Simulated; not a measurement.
H$_{2}$S, charge +1, doublet, geometry from GFN2-xTB (a state made from the parent by changing its charge; the spin is typed, not shown lowest); CCSD/6-31G* run with an electronic-structure code.

This input is right and runs as meant.

Here is a job for the program.
Input:
```yaml
crystal:
  periodic: [false, false, false]
  atoms:
    - {symbol: S, position_ang: [-0.00036152, -0.00213359, 0.10390253]}
    - {symbol: H, position_ang: [-0.03847239, 1.00861520, -0.81100328]}
    - {symbol: H, position_ang: [0.04425671, -0.97447779, -0.85143727]}
basis:
  gaussian:
    orbitals: 6-31G*
total_charge: 1
magnetization: {spin_polarized: true, initial_magnetization: 1}
correlation: {method: ccsd}
```

It converges to -398.44983 Eh.

Edit:
Input:
```diff
   atoms:
-    - {symbol: S, position_ang: [-0.00036152, -0.00213359, 0.10390253]}
-    - {symbol: H, position_ang: [-0.03847239, 1.00861520, -0.81100328]}
-    - {symbol: H, position_ang: [0.04425671, -0.97447779, -0.85143727]}
+    - {symbol: S, position_ang: [-0.00068317, -0.00403190, 0.19634733]}
+    - {symbol: H, position_ang: [-0.07270228, 1.90600649, -1.53257409]}
+    - {symbol: H, position_ang: [0.08363306, -1.84149614, -1.60898325]}
 basis:
```

### Question
Predict the outcome of the edited job.

### Answer
Coordinates in bohr were typed under position_ang. The run ends without an error, but with the wrong result: -398.24049 Eh against -398.44983 Eh for the correct input (131.4 kcal/mol). Signs: <S^2> 2.52 in place of 0.76.

Edit:
```diff
 total_charge: 1
-magnetization: {spin_polarized: true, initial_magnetization: 1}
+magnetization: {spin_polarized: true, initial_magnetization: 3}
 correlation: {method: ccsd}
```

### Question
What happens when this is run?

### Answer
3 unpaired electrons were typed, another state of the same parity. The run ends without an error, but with the wrong result: -398.14528 Eh against -398.44983 Eh for the correct input (191.1 kcal/mol). Signs: <S^2> 3.76 in place of 0.76.

Edit:
```diff
 total_charge: 1
-magnetization: {spin_polarized: true, initial_magnetization: 1}
+magnetization: {spin_polarized: true, initial_magnetization: 2}
 correlation: {method: ccsd}
```

### Question
What happens when this is run?

### Answer
initial_magnetization was given the multiplicity, not the unpaired electrons. The program stops before any SCF cycle: `Error: a molecule whose nuclei and cores have a total charge of 18 cannot have a net charge of 1 together with 2 unpaired electrons`.

Edit:
```diff
   gaussian:
-    orbitals: 6-31G*
+  orbitals: 6-31G*
 total_charge: 1
```

### Question
What does the program do after this edit?

### Answer
The block under gaussian lost its indent. The program stops before any SCF cycle: `Error: YAML parse error: error: line 8 column 11: 'gaussian:' is empty; name the basis at 'orbitals', or remove the key`.
